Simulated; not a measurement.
Reactions of CH₅FOSiTe (`O[SiH2]C(F)[TeH]`).

Computed with an electronic-structure code on PBE0-D4/def2-TZVP structures; ΔE is electronic, products minus reactants. CCSD(T)/CBS is the MP2 limit (def2-TZVPP, def2-QZVPP) plus CCSD(T) − MP2 in def2-TZVPP, frozen cores. This one scheme is used for every species. Functionals use def2-TZVPP. def2 core potentials past Kr. For I, Te outer-core shells are correlated without core-valence functions, which leaves a few kJ/mol of doubt a bond. One conformer a species, not always the lowest.

```json
{"reaction": "`O[SiH2]C(F)[TeH]` + H–F → `O[SiH2]C(F)F` + H₂Te", "PBE0-D4 (eV)": "0.30", "CCSD/CBS(def2) (eV)": "0.38", "ωB97X-V (eV)": "0.16"}
{"reaction": "`O[SiH2]C(F)[TeH]` + H₂ → `O[SiH2]C[TeH]` + H–F", "PBE0-D4 (eV)": "-1.38", "CCSD/CBS(def2) (eV)": "-1.50", "ωB97X-V (eV)": "-1.31"}
{"reaction": "`O[SiH2]C(F)[TeH]` + H₂ → `FC([SiH3])[TeH]` + H₂O", "PBE0-D4 (eV)": "0.73", "CCSD/CBS(def2) (eV)": "0.74", "ωB97X-V (eV)": "0.77"}
{"reaction": "`O[SiH2]C(F)[TeH]` + NH₃ → `N[SiH2]C(F)[TeH]` + H₂O", "PBE0-D4 (eV)": "0.37", "CCSD/CBS(def2) (eV)": "0.38", "ωB97X-V (eV)": "0.40"}
{"reaction": "`O[SiH2]C(F)[TeH]` → `O[SiH]` + `FC[TeH]`", "PBE0-D4 (eV)": "1.95", "CCSD/CBS(def2) (eV)": "1.85", "ωB97X-V (eV)": "1.93"}
{"reaction": "`O[SiH2]C(F)[TeH]` + HCl → `FC(Cl)[TeH]` + silanol", "PBE0-D4 (eV)": "0.69", "CCSD/CBS(def2) (eV)": "0.72", "ωB97X-V (eV)": "0.65"}
{"reaction": "`O[SiH2]C(F)[TeH]` → `C[Te][SiH](O)F`", "PBE0-D4 (eV)": "-3.17", "CCSD/CBS(def2) (eV)": "-3.30", "ωB97X-V (eV)": "-3.14"}
{"reaction": "`O[SiH2]C(F)[TeH]` + HI → `O[SiH2]I` + `FC[TeH]`", "PBE0-D4 (eV)": "-1.03", "CCSD/CBS(def2) (eV)": "-1.03", "ωB97X-V (eV)": "-1.00"}
{"reaction": "`O[SiH2]C(F)[TeH]` + `N[SiH2]B(F)F` → `O[SiH2]B(F)F` + `N[SiH2]C(F)[TeH]`", "PBE0-D4 (eV)": "-0.03", "CCSD/CBS(def2) (eV)": "-0.04", "ωB97X-V (eV)": "-0.04"}
{"reaction": "`O[SiH2]C(F)[TeH]` + `NC(=O)S` → `O=C(S)[TeH]` + `NC(F)[SiH2]O`", "PBE0-D4 (eV)": "0.38", "CCSD/CBS(def2) (eV)": "0.39", "ωB97X-V (eV)": "0.39"}
```

Give the CCSD(T)/CBS values in the same order. (An estimate is asked.)

The program gave: 0.44, -1.46, 0.77, 0.37, 1.89, 0.72, -3.27, -1.01, -0.04, 0.35 eV.

Largest T1 diagnostic: 0.016, for `O=C(S)[TeH]`.

Wall-clock times of runs on species here (2 to 11 atoms): PBE0-D4/def2-TZVPP single point (23 runs), 0.05 to 14 s each on 2 to 4 threads; wB97X-V/def2-TZVPP single point (23 runs), 0.15 to 16 s each on 2 to 4 threads; PBE0-D4/def2-TZVP relaxation (23 runs), 0.15 s to 1.9 min each on 2 to 4 threads, plus one NVIDIA H100 GPU for one of the runs; CCSD(T)/def2-TZVPP single point (23 runs), 0.1 s to 4.9 min each on 2 to 4 threads, plus one NVIDIA H100 GPU for one of the runs. They ran on various AMD EPYC, Arm Neoverse and Intel Xeon processors (where recorded). Some hosts and some GPUs were shared with other jobs. The program was a development build.
